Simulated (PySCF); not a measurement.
Isomers of C10H12O. The calculation used PBE0-D3(BJ)/def2-SVP geometry optimisation, gas phase (PySCF). Energies are electronic, without zero-point or thermal terms, for one conformer each. No frequencies were run at this level. Point groups hold within 0.08 Å.

Question: Rank from lowest to highest electronic energy at this level (kcal/mol).
A. `[CH3:1][CH2:2][CH2:3][c:4]1[cH:5][cH:6][c:7]([CH:8]=[O:9])[cH:10][cH:11]1` with C1–C2–C3–C4 -64°, C2–C3–C4–C5 99°, C6–C7–C8–O9 179°
B. `[CH3:1][O:2][c:3]1[c:4]([CH3:5])[cH:6][cH:7][c:8]2[c:9]1[CH2:10][CH2:11]2` with C1–O2–C3–C4 -179°
C. `[CH2:1]=[C:2]([c:3]1[cH:4][cH:5][cH:6][cH:7][cH:8]1)[C@H:9]([CH3:10])[OH:11]` with C1–C2–C3–C4 -43°, C1–C2–C9–C10 125°, C2–C9–O11–H 70°
D. `[CH3:1][c:2]1[cH:3][c:4]([CH3:5])[c:6]([CH:7]=[O:8])[c:9]([CH3:10])[cH:11]1` with C4–C6–C7–O8 180° (mesitaldehyde)
E. `[CH3:1][O:2][c:3]1[cH:4][cH:5][cH:6][c:7]2[c:8]1[CH2:9][CH2:10][CH2:11]2` with C1–O2–C3–C4 0°, C7–C8–C9–C10 -16°, C8–C9–C10–C11 26°, C9–C10–C11–C7 -26°, C6–C7–C11–C10 -164°

Answer: D (0.0), E (1.8), A (2.3), C (19.0), B (28.0).

As drawn, the lowest has a C=O bond, which the highest lacks; the highest has a four-membered ring, which the lowest lacks. Neighbours under 2.5 kcal/mol apart (Cc1cc(C)c(C=O)c(C)c1 and COc1cccc2c1CCC2; COc1cccc2c1CCC2 and CCCc1ccc(C=O)cc1) can change places with a better method, another conformer or zero-point energy.

```json
{"SMILES": "Cc1cc(C)c(C=O)c(C)c1", "E (Eh)": "-462.66380", "E rel (kcal/mol)": "0.0", "dipole (D)": "3.35", "point group": "–", "A, B, C (MHz)": "1670, 921.3, 600.4"}
{"SMILES": "COc1cccc2c1CCC2", "E (Eh)": "-462.66096", "E rel (kcal/mol)": "1.8", "dipole (D)": "0.96", "point group": "C1", "A, B, C (MHz)": "1829, 973.2, 648.4"}
{"SMILES": "CCCc1ccc(C=O)cc1", "E (Eh)": "-462.66013", "E rel (kcal/mol)": "2.3", "dipole (D)": "3.71", "point group": "C1", "A, B, C (MHz)": "2859, 539.6, 511.2"}
{"SMILES": "C=C(c1ccccc1)[C@H](C)O", "E (Eh)": "-462.63346", "E rel (kcal/mol)": "19.0", "dipole (D)": "1.57", "point group": "C1", "A, B, C (MHz)": "2374, 684.6, 608.2"}
{"SMILES": "COc1c(C)ccc2c1CC2", "E (Eh)": "-462.61916", "E rel (kcal/mol)": "28.0", "dipole (D)": "1.67", "point group": "Cs", "A, B, C (MHz)": "1493, 1187, 672.7"}
```

Q: As an exercise, what shares would exp(−E/RT) give at 2000 K from these electronic energies alone (no entropy, no degeneracies)?

A: RT = 3.974 kcal/mol: Cc1cc(C)c(C=O)c(C)c1 45.3 %, COc1cccc2c1CCC2 28.9 %, CCCc1ccc(C=O)cc1 25.4 %, C=C(c1ccccc1)[C@H](C)O 0.4 %, COc1c(C)ccc2c1CC2 under 0.1 %.

Timing: 5 timed runs behind this (PBE0-D3(BJ)/def2-SVP geometry optimisation; inputs of 23 atoms) took 1.8 to 6.3 min of wall time each (median 3.5 min), on 1 to 2 threads of various Arm Neoverse and Intel Xeon processors (where recorded). Some hosts were shared with other jobs.
